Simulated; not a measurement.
The gradient vanishes at this geometry of [ReO(OH)4]+ (point group Cs).

```xyz
10

Re    -0.1145     0.0000     0.4175
O      0.0688     0.0000     2.0798
O      0.0616     0.0000    -1.4418
H      0.7409     0.0000    -2.1270
O      1.7401     0.0000     0.2674
H      2.2301     0.0000     1.1054
O     -1.0800     1.5457     0.3570
H     -1.2835     1.9398    -0.5077
O     -1.0800    -1.5457     0.3570
H     -1.2835    -1.9398    -0.5077
```
Charge +1, spin multiplicity 1.

Q: Is this stationary point a minimum or a saddle point for PBE0-D3(BJ)/def2-TZVP with def2 ECPs, restricted? Give the evidence from the Hessian.

A: Minimum. Vibrational wavenumbers (cm⁻¹): 101, 156, 229, 232, 288, 322, 409, 468, 525, 540, 612, 636, 724, 770, 771, 782, 830, 847, 991, 1098, 3742, 3747, 3757, 3835. The finite-difference Hessian keeps the D3 coordination weights fixed. Another start of this set ends 4.13 kcal/mol lower at this level (square pyramidal; that end against this one: sorted bond angles differing by up to 27°; C1). Spin–orbit coupling is left out, which matters for heavy atoms.
